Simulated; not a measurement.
The gradient vanishes at this geometry of Ge2H8Si2.

```xyz
12

Si    -0.7990     0.6997    -0.1904
Si     0.7990    -0.6997     0.1904
Ge     3.1225    -0.1861     0.1419
Ge    -3.1225     0.1861    -0.1419
H     -0.4315     2.1119    -0.5124
H      0.4315    -2.1119     0.5123
H      3.9197    -1.4712     0.4705
H      3.5519     0.3233    -1.2542
H      3.4754     0.8998     1.1855
H     -3.9197     1.4711    -0.4705
H     -3.4754    -0.8998    -1.1855
H     -3.5519    -0.3234     1.2542
```
Charge 0, spin multiplicity 1.

Question: A frequency calculation with PBE/def2-TZVP, restricted follows. What does it show?

Answer: Saddle of order 3, 160i, 75i, 61i cm⁻¹. Modes (cm⁻¹): 160i, 75i, 61i, 52, 56, 99, 306, 351, 430, 456, 467, 474 (the lowest ones). The lowest imaginary mode moves mainly H6, H5. Stepping along it and relaxing lowers the energy by 6.66 kJ/mol: the bonds are kept (that point against this one: another conformation, H–Ge–Si–Si torsions 21/100/140° against 60/180°), and the point group is then Ci (minimum). Another start of this set ends 71.5 kJ/mol lower than the final point ([SiH3][Ge]([SiH3])=[GeH2]; Cs).
